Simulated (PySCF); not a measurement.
Simulated Cl 2p region for B(OMe2)Cl3 (`CO(C)->B(Cl)(Cl)Cl`), binding energy against the vacuum level.

Every computed line was given a Gaussian of 1.0 eV full width at half maximum and an area set by the number of equivalent atoms (split 2:1 within a doublet); the highest printed point is 100. Computed, not measured: delta-SCF UKS SCAN, pcX-2 on the ionised atom, pcseg-1 elsewhere, spin-free X2C (PySCF 2.14.0).

(binding energy (eV), intensity): (204.2, 0), (204.3, 1), (204.4, 1), (204.5, 3), (204.6, 5), (204.7, 9), (204.8, 15), (204.9, 23), (205.0, 33), (205.1, 46), (205.2, 60), (205.3, 74), (205.4, 86), (205.5, 96), (205.6, 100), (205.7, 99), (205.8, 93), (205.9, 82), (206.0, 69), (206.1, 56), (206.2, 43), (206.3, 32), (206.4, 25), (206.5, 21), (206.6, 21), (206.7, 24), (206.8, 28), (206.9, 34), (207.0, 41), (207.1, 46), (207.2, 49), (207.3, 50), (207.4, 48), (207.5, 44), (207.6, 38), (207.7, 31), (207.8, 24), (207.9, 18), (208.0, 12), (208.1, 8), (208.2, 5), (208.3, 3), (208.4, 2), (208.5, 1), (208.6, 0), (208.7, 0)

Task: Count the maxima, the lines and the sites behind this envelope.

Result: The curve has 2 maxima (at 205.6 and 207.3 eV). Under it lie 2 lines from 1 inequivalent chlorine site, drawn as a 2p3/2, 2p1/2 pair.

Task: Decompose the envelope and assign each component. Bonds: B1–O2, B1–Cl11, B1–Cl12, B1–Cl13, O2–C3, O2–C4. Hydrogens: H5, H6, H7 on C3; H8, H9, H10 on C4.

Result: 
| position (eV) | relative area | line | atoms | environment |
| --- | --- | --- | --- | --- |
| 205.63 | 2.00 | Cl 2p3/2 | Cl11/Cl12/Cl13 | chlorine bonded to B |
| 207.29 | 1.00 | Cl 2p1/2 | Cl11/Cl12/Cl13 | chlorine bonded to B |

Task: What are the centre and the root-mean-square width of the whole band?

Result: The area-weighted mean of the lines is 206.18 eV. Their own spread about it is 0.78 eV (rms) and each Gaussian has σ = 1.0/2.355 = 0.42 eV; the variances add, which gives 0.89 eV.

No satellites, vibrations or lifetime broadening are included. One atom of each set of topologically equivalent atoms was ionised and stands for the set; in this conformer not all members are related by symmetry, and their own values weren't computed. Spin–orbit coupling isn't in the SCF: each 2p doublet comes from a relaxed spin-free hole plus a matrix of the shell (mean-field spin–orbit coupling and the ground-state 2p splitting), with 2p3/2 averaged over its two sublevels. 2p1/2 minus 2p3/2 (ligand field included): Cl 1.65 eV. Isolated species at its PBE0-D3(BJ)/def2-SVP geometry, gas phase.

Run time: the PySCF run behind this (13 atoms in its input) needed 85 s (wall time) on one thread of AMD EPYC, with a peak memory of 0.66 GiB. The host was shared, so the time is rough.
